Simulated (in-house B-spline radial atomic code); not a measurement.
Orbital energies and mean radii along the 78-electron series, configuration [Xe] 4f14 5d10. The effective charge is n√(-2ε), a non-relativistic measure. Computed with a B-spline radial code for spherical atoms: Dirac-Hartree-Fock, average of the configuration, finite nuclei.

```json
{"ion": "Bk19+", "Z": "97", "energy of 5d5/2 (Eh)": "-18.333", "mean radius of 5d5/2 (bohr)": "0.74409", "energy of 5p1/2 (Eh)": "-26.51", "mean radius of 5p1/2 (bohr)": "0.61251", "energy of 4f7/2 (Eh)": "-33.616", "mean radius of 4f7/2 (bohr)": "0.32162", "effective charge of 5d5/2": "30.276"}
{"ion": "Cf20+", "Z": "98", "energy of 5d5/2 (Eh)": "-19.746", "mean radius of 5d5/2 (bohr)": "0.7261", "energy of 5p1/2 (Eh)": "-28.347", "mean radius of 5p1/2 (bohr)": "0.59861", "energy of 4f7/2 (Eh)": "-35.908", "mean radius of 4f7/2 (bohr)": "0.31566", "effective charge of 5d5/2": "31.421"}
{"ion": "Es21+", "Z": "99", "energy of 5d5/2 (Eh)": "-21.201", "mean radius of 5d5/2 (bohr)": "0.70906", "energy of 5p1/2 (Eh)": "-30.244", "mean radius of 5p1/2 (bohr)": "0.58526", "energy of 4f7/2 (Eh)": "-38.263", "mean radius of 4f7/2 (bohr)": "0.30994", "effective charge of 5d5/2": "32.559"}
{"ion": "Fm22+", "Z": "100", "energy of 5d5/2 (Eh)": "-22.699", "mean radius of 5d5/2 (bohr)": "0.69289", "energy of 5p1/2 (Eh)": "-32.203", "mean radius of 5p1/2 (bohr)": "0.5724", "energy of 4f7/2 (Eh)": "-40.682", "mean radius of 4f7/2 (bohr)": "0.30443", "effective charge of 5d5/2": "33.689"}
{"ion": "Md23+", "Z": "101", "energy of 5d5/2 (Eh)": "?", "mean radius of 5d5/2 (bohr)": "?", "energy of 5p1/2 (Eh)": "?", "mean radius of 5p1/2 (bohr)": "?", "energy of 4f7/2 (Eh)": "?", "mean radius of 4f7/2 (bohr)": "?", "effective charge of 5d5/2": "?"}
{"ion": "No24+", "Z": "102", "energy of 5d5/2 (Eh)": "?", "mean radius of 5d5/2 (bohr)": "?", "energy of 5p1/2 (Eh)": "?", "mean radius of 5p1/2 (bohr)": "?", "energy of 4f7/2 (Eh)": "?", "mean radius of 4f7/2 (bohr)": "?", "effective charge of 5d5/2": "?"}
{"ion": "Lr25+", "Z": "103", "energy of 5d5/2 (Eh)": "-27.448", "mean radius of 5d5/2 (bohr)": "0.64891", "energy of 5p1/2 (Eh)": "-38.453", "mean radius of 5p1/2 (bohr)": "0.53652", "energy of 4f7/2 (Eh)": "-48.316", "mean radius of 4f7/2 (bohr)": "0.28911", "effective charge of 5d5/2": "37.046"}
```

Fill in the row of Md23+.

energy of 5d5/2 (Eh): -24.24; mean radius of 5d5/2 (bohr): 0.67752; energy of 5p1/2 (Eh): -34.223; mean radius of 5p1/2 (bohr): 0.56001; energy of 4f7/2 (Eh): -43.164; mean radius of 4f7/2 (bohr): 0.29913; effective charge of 5d5/2: 34.814.

Fill in the row of No24+.

energy of 5d5/2 (Eh): -25.823; mean radius of 5d5/2 (bohr): 0.66288; energy of 5p1/2 (Eh): -36.306; mean radius of 5p1/2 (bohr): 0.54806; energy of 4f7/2 (Eh): -45.709; mean radius of 4f7/2 (bohr): 0.29403; effective charge of 5d5/2: 35.932.

How does the screening of 5d5/2 change?

Z less the effective charge goes from 66.72 at Z = 97 to 65.95 at Z = 103.

Cost: 7 timed runs behind this took 0.73 to 1.3 s of wall time each (median 1.1 s), on one thread (processor not recorded).
